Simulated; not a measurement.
Neutral tantalum, 73 electrons, occupied as [Xe] 4f14 5d3 6s2 (the NIST ground configuration). All-electron calculation, scalar-relativistic Kohn-Sham, PBEsol, spin-polarised, spherical densities, point nucleus; open shells are filled with parallel spins first (spin-orbit coupling, left out, can overturn this in heavy ions). Program: a radial shooting solver on a logarithmic mesh with Libxc functionals.

Normalised radial functions P(r) = r R(r), r in bohr:

r,5p up
0.001485,0.0031
0.002029,0.0052
0.00275,0.0085
0.003757,0.0143
0.005091,0.0235
0.006956,0.0385
0.009427,0.0610
0.01288,0.0948
0.01745,0.1391
0.02384,0.1919
0.03232,0.2357
0.04415,0.2415
0.05983,0.1680
0.08174,-0.0120
0.1108,-0.2366
0.1513,-0.3498
0.2051,-0.1682
0.2802,0.2620
0.3798,0.5217
0.5188,0.2392
0.7031,-0.4223
0.9606,-0.9448
1.302,-0.9646
1.779,-0.6181
2.41,-0.2633
3.293,-0.0680
4.463,-0.0102
6.097,-0.0007
8.263,0.0000
11.29,0.0000

5p up: eigenvalue -39.839 eV, 3 radial nodes at r = 0.0804, 0.234, 0.584 bohr, <r> = 1.30 bohr, 90 % of the charge inside 1.91 bohr.

The run behind this needed 0.64 s on one thread (processor not recorded).
